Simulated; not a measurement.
All-electron atom: Ac2.5+ in [Rn] 7s(up 0.5, down 0) (fractional occupations, a model configuration). Method: scalar-relativistic Kohn-Sham, PBEsol, spin-polarised, spherical densities, finite nucleus; Fermi nuclear charge, rms radius 5.6697 fm; computed with a radial shooting solver on a logarithmic mesh with Libxc functionals.

Radial electron density D(r) = 4 pi r^2 rho(r):

r (bohr),D(r) (e/bohr),spin D(r)
0.001239,24.63,0.000416
0.001454,30.24,0.000506
0.001692,36.51,0.000604
0.001986,44.17,0.000720
0.002331,52.94,0.000847
0.002713,62.25,0.000974
0.003184,72.92,0.00111
0.003706,83.60,0.00122
0.00435,94.96,0.00132
0.005104,105.8,0.00137
0.005942,114.8,0.00136
0.006973,122.1,0.00126
0.008183,126.4,0.00106
0.009527,127.1,0.000774
0.01118,124.7,0.000404
0.01301,120.1,0.0000428
0.01527,114.9,-0.000246
0.01792,112.1,-0.000312
0.02087,114.4,-0.0000600
0.02449,123.6,0.000575
0.02851,138.2,0.00142
0.03345,155.9,0.00227
0.03926,169.5,0.00263
0.0457,172.9,0.00220
0.05363,164.6,0.00104
0.06293,149.2,-0.0000713
0.07326,138.0,-0.0000259
0.08598,139.0,0.00171
0.1001,151.7,0.00400
0.1175,164.3,0.00485
0.1378,160.1,0.00280
0.1605,137.4,0.000167
0.1883,109.6,0.000913
0.221,98.56,0.00602
0.2573,106.7,0.00941
0.3019,116.6,0.00579
0.3515,109.2,-0.000207
0.4124,83.65,0.00239
0.484,56.52,0.0151
0.5635,41.67,0.0213
0.6612,36.22,0.0102
0.7698,32.60,-0.00314
0.9033,25.86,0.00667
1.06,18.06,0.0387
1.234,12.64,0.0551
1.448,9.469,0.0317
1.699,7.403,-0.00742
1.978,5.415,-0.00430
2.322,3.317,0.0667
2.703,1.766,0.159
3.172,0.8049,0.212
3.722,0.3559,0.192
4.333,0.1640,0.129
5.085,0.06613,0.0613
5.968,0.02110,0.0207
6.947,0.005123,0.00510
8.153,0.0007462,0.000745

D(r) has 4 maxima, at r = 0.00915, 0.0443, 0.123, 0.309 bohr, and minima at 0.0182, 0.0787, 0.219 bohr, inside which lie 1.85, 10.92, 30.02 electrons.

Timing: the run behind this took 0.24 s (wall time) on one thread (processor not recorded).
